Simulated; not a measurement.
Relaxation path of Al2H4O3 (intended: SMILES [OH][Al]([OH])[O][AlH2]) (force-field geometry of the drawing). Level of theory: PBE/def2-TZVP, restricted as run.

SMILES: [OH][Al]([OH])[O][AlH2]
```xyz
9

O     -1.5865     1.6721     0.5392
Al    -0.9410     0.1165    -0.2093
O     -1.6331    -1.5276     0.2008
O      0.6297     0.1300    -1.1769
Al     2.0679    -0.2534    -0.0885
H     -2.1392     2.0912    -0.1811
H     -2.2177    -1.4151     0.9791
H      2.6826    -1.7267    -0.2638
H      3.1373     0.9130     0.2006
```
Charge 0, spin multiplicity 1.

Energy above the end point at the optimiser's evaluations (trial steps that it rejected included):

```
evaluation | kcal/mol
        1 | ############################## 34.45
        3 | ####### 7.96
        4 | #### 4.24
        6 | # 0.87
        8 | # 1.40
       10 |  0.37
       11 |  0.35
       13 |  0.24
       15 |  0.26
       17 |  0.13
       18 |  0.11
       20 |  0.10
       22 |  0.05
       24 |  0.03
       25 |  0.02
       27 |  0.01
       29 |  0.00
       31 |  0.00
       32 |  0.00
       34 |  0.00
```

Distances along the way (Å):

```csv
evaluation,Al2–O4,O4–Al5,O1–Al2
1,1.84,1.84,1.84
7,1.69,1.70,1.71
14,1.69,1.70,1.71
20,1.69,1.70,1.71
27,1.69,1.70,1.71
34,1.69,1.70,1.71
```

Outcome: the intended bonds are there; minimum (Cs).
